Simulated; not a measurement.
Results of a calculation; reference values are marked as such.
Minus the highest occupied eigenvalue as an estimate of the ionisation energy, Po to Po19+. The LB94 potential has the -1/r tail that LDA and GGA lack but no energy functional. Level of theory: Dirac Kohn-Sham, LB94 model potential, spin-unpolarised, spherical densities, finite nucleus; open shells fill j = l - 1/2 first; Fermi nuclear charge, rms radius 5.5628 fm (a radial shooting solver on a logarithmic mesh with Libxc functionals).

\begin{tabular}{lrrrrrr}
species & configuration & HOMO & -e(HOMO) (eV) & <r> (bohr) & IE, NIST (eV) & kind \\ \hline
Po & [Hg] 6p4 & 6p3/2 & 8.929 & 2.87 & 8.418 & exp. \\
Po+ & [Hg] 6p3 & 6p3/2 & 16.866 & 2.66 & 19 & semi-emp. \\
Po2+ & [Hg] 6p2 & 6p1/2 & 29.179 & 2.26 & 27 & semi-emp. \\
Po3+ & [Hg] 6p1 & 6p1/2 & 39.533 & 2.16 & 36 & theory \\
Po4+ & [Hg] & 6s1/2 & 62.406 & 1.86 & 57 & theory \\
Po5+ & [Xe] 4f14 5d10 6s1 & 6s1/2 & 75.155 & 1.80 & 69 & theory \\
Po6+ & [Xe] 4f14 5d10 & 5d5/2 & 109.79 & 1.15 & 108 & theory \\
Po7+ & [Xe] 4f14 5d9 & 5d5/2 & 128.68 & 1.13 & 125 & theory \\
Po8+ & [Xe] 4f14 5d8 & 5d5/2 & 148.26 & 1.10 & 146 & theory \\
Po9+ & [Xe] 4f14 5d7 & 5d5/2 & 168.46 & 1.08 & 166 & theory \\
Po10+ & [Xe] 4f14 5d6 & 5d5/2 & 189.28 & 1.06 & 186 & theory \\
Po11+ & [Xe] 4f14 5d5 & 5d5/2 & 210.69 & 1.04 & 209 & theory \\
Po12+ & [Xe] 4f14 5d4 & 5d3/2 & 237.51 & 1.00 & 235 & theory \\
Po13+ & [Xe] 4f14 5d3 & 5d3/2 & 260.41 & 0.987 & 257 & theory \\
Po14+ & [Xe] 4f14 5d2 & 5d3/2 & 283.87 & 0.972 & 281 & theory \\
Po15+ & [Xe] 4f14 5d1 & 5d3/2 & 307.87 & 0.957 & 304 & theory \\
Po16+ & [Xe] 4f14 & 5p3/2 & 406.96 & 0.863 & 416 & theory \\
Po17+ & [Kr] 4d10 4f14 5s2 5p5 & 5p3/2 & 433.88 & 0.854 & 444 & theory \\
Po18+ & [Kr] 4d10 4f14 5s2 5p4 & 5p3/2 & 461.23 & 0.844 & 473 & theory \\
Po19+ & [Kr] 4d10 4f14 5s2 5p3 & 5p3/2 & 489.03 & 0.836 & 502 & theory \\
\end{tabular}

Reference values: NIST Atomic Spectra Database (exp. = measured, semi-emp. = semi-empirical, theory = theoretical value adopted there). Spin polarisation and multiplet splitting are left out.

Beside tabulated values, note that spin-unpolarised runs miss the spin-polarisation part of the exchange energy of open shells.

Run times: 20 timed runs behind this took 0.11 to 2.8 s of wall time each (median 0.12 s), on one thread (processor not recorded).
